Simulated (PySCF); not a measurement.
Compound: C₄H₁₂N₂P (charge +1).
Numbering: `[CH3:1][N:2]1[CH2:3][CH2:4][N:5]([CH3:6])[PH2+:7]1`

Geometry (GFN2-xTB, Å), atoms numbered from 1 in this order:
```xyz
19
C4H12N2P angstrom
C     -2.652   -0.032    0.196
N     -1.224    0.028   -0.076
C     -0.559    1.341   -0.086
C      0.874    1.042   -0.514
N      1.194   -0.241    0.131
C      2.544   -0.769    0.008
P     -0.153   -1.149    0.287
H     -3.183    0.524   -0.577
H     -2.980   -1.070    0.165
H     -2.903    0.393    1.170
H     -0.590    1.814    0.900
H     -1.069    1.988   -0.801
H      1.572    1.799   -0.154
H      0.959    0.976   -1.603
H      2.831   -0.927   -1.034
H      2.611   -1.716    0.543
H      3.242   -0.064    0.460
H     -0.404   -2.210   -0.581
H     -0.117   -1.717    1.559
```

NICS is the negative of the GIAO shielding at a point without a nucleus: at the ring centre (0) and 1 Å above and below it (1); zz is the component along the ring normal. Level: GIAO PBE0/pcSseg-1 (PySCF, non-relativistic, gas phase) on the GFN2-xTB geometry, one conformer.

Ring bond lengths (Å), with Mayer bond orders in brackets: N2–C3 1.472 (0.85), C3–C4 1.525 (1.04), C4–N5 1.471 (0.85), N5–P7 1.632 (1.12), P7–N2 1.632 (1.12).

Q: What do the NICS probes read (ppm)?

A: 
```
          ring                                                     type  NICS(0)  NICS(1), two faces  NICS(1)zz, two faces  rms pucker (Å)  centre to ring atoms, mean (Å)
N2–C3–C4–N5–P7  5-membered ring with 2 N and P; formal bonds all single    -10.0         -3.7 / -3.7           -3.9 / -3.9            0.15                            1.30
```

Q: What can be read from them?

A: 
- N2–C3–C4–N5–P7: mean NICS(1)zz -3.9 ppm, shielded. C3, C4, P7 have four or more neighbours, so the value isn't read as a sign of a π ring current. NICS(0) lies 6 ppm below the mean NICS(1).

Q: What is the mean of the two in-plane components of NICS at the second NICS(1) probe listed for ring N2–C3–C4–N5–P7, 1 Å off the ring?

A: The isotropic value is a third of the trace: (3 × -3.7 − (-3.9))/2 = -3.6 ppm.

Q: How shielded are the nuclei of the rings and their hydrogens (means over atoms taken as equivalent)?

A: 
| atoms | environment | σ isotropic (ppm) | principal values of the symmetric part, first atom (ppm) |
| --- | --- | --- | --- |
| N2 (×2) | nitrogen bonded to 2 C and P | 233.5 | 152.5, 244.2, 304.3 |
| C3 (×2) | sp3 carbon bound to nitrogen | 131.2 | 102.1, 125.4, 166.2 |
| P7 | phosphorus bonded to 2 N and 2 H | 316.1 | 254.8, 268.8, 424.6 |
| H11 (×4) | methylene hydrogen | 28.15 | 23.4, 26.6, 34.6 |
| H18 (×2) | P–H hydrogen | 24.56 | 20.4, 21.8, 31.4 |

Cost: about 80 s of CPU time on one thread; the machine was shared, so the figure is rough. This is the whole shielding run at PBE0/pcSseg-1, SCF included.
